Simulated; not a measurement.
Saddle point of C2H7GaO, singlet (C₂H₇GaO ([CH3][CH2][O][GaH2]) → C₂H₄O (CC=O) + GaH₃ (still joined by a long Ga–O bond); bonds formed: Ga1–H5; bonds broken: C3–H5; bonds weakened to dative contacts: Ga1–O2), PBE0-D4/def2-TZVP structure:

Ga1  (0.472, 1.767, 0.377)
O2  (1.324, -0.111, 0.327)
C3  (0.392, -0.475, -0.438)
C4  (-0.680, -1.400, 0.025)
H5  (-0.664, 1.046, -0.593)
H6  (-0.054, 1.856, 1.840)
H7  (1.446, 2.678, -0.428)
H8  (0.533, -0.397, -1.526)
H9  (-0.265, -2.414, -0.029)
H10  (-0.947, -1.198, 1.062)
H11  (-1.557, -1.352, -0.618)
(Å)

Energies are electronic, without zero-point energy. Barriers and step energies count from the start structure reached by relaxing down the imaginary mode; all methods use the PBE0-D4 structures, on which another method's saddle can fall below an end. Program: an electronic-structure code. Basis: def2-TZVPP, with def2-QZVPP for the basis limit. Cores are frozen in the correlated methods. Filled d shells of the heavier atoms are correlated. The def2 sets are not built for correlating such inner shells, so the correlated values are less sure here. B3LYP uses VWN-RPA correlation. Extrapolation: Hartree–Fock as exp(−7.88 √X), correlation as X^−2.97.

```
      method  barrier (kJ/mol)  step energy (kJ/mol)
       SPW92             117.6                  90.5
      PBE-D4             120.5                  80.2
     BLYP-D4             124.8                  73.1
   r2SCAN-D4             121.8                  80.1
      B97M-V             123.2                  68.6
     PBE0-D4             131.9                  85.6
    B3LYP-D4             133.9                  78.0
  r2SCAN0-D4             131.8                  85.1
    BHLYP-D4             145.1                  82.0
CAM-B3LYP-D4             143.1                  81.6
     wB97X-V             142.0                  83.2
     wB97M-V             136.4                  79.2
      B2PLYP                 ?                  81.4
    PBE-QIDH                 ?                  90.8
  RPA on PBE             137.7                  79.5
          HF             152.4                  67.1
         MP2                 ?                  91.6
        CCSD             147.0                  82.7
     CCSD(T)             140.8                  81.6
```

**Question.** Fill in the withheld barriers. (Judge from chemistry; the value comes from the calculation.)

**Answer.** The calculation gives: B2PLYP 141.4; MP2 149.7; PBE-QIDH 143.2 kJ/mol. Each is the energy of the saddle less that of the start structure, by the same method.

For comparison, the barrier by CCSD(T) at an estimated basis limit (MP2 extrapolated from triple and quadruple zeta, plus CCSD(T) − MP2 in triple zeta) is 141.3 kJ/mol.

T1 diagnostic: at most 0.017.

Such eliminations are a main way in which metal alkyl precursors decompose in metal-organic vapour deposition.

Labels in which every atom is bracketed show which atoms are joined, not bond orders.

For scale, one of the runs: CCSD(T)/def2-TZVPP, 239 basis functions, launched by `dft run in.yaml --threads 4 --pin off --events-out ev --progress --plain --max-ram 9574MiB`. The run took 2.6 min on 4 CPU threads of an Arm Neoverse V1 (shared host), with 4.7 GiB of host memory at its peak.
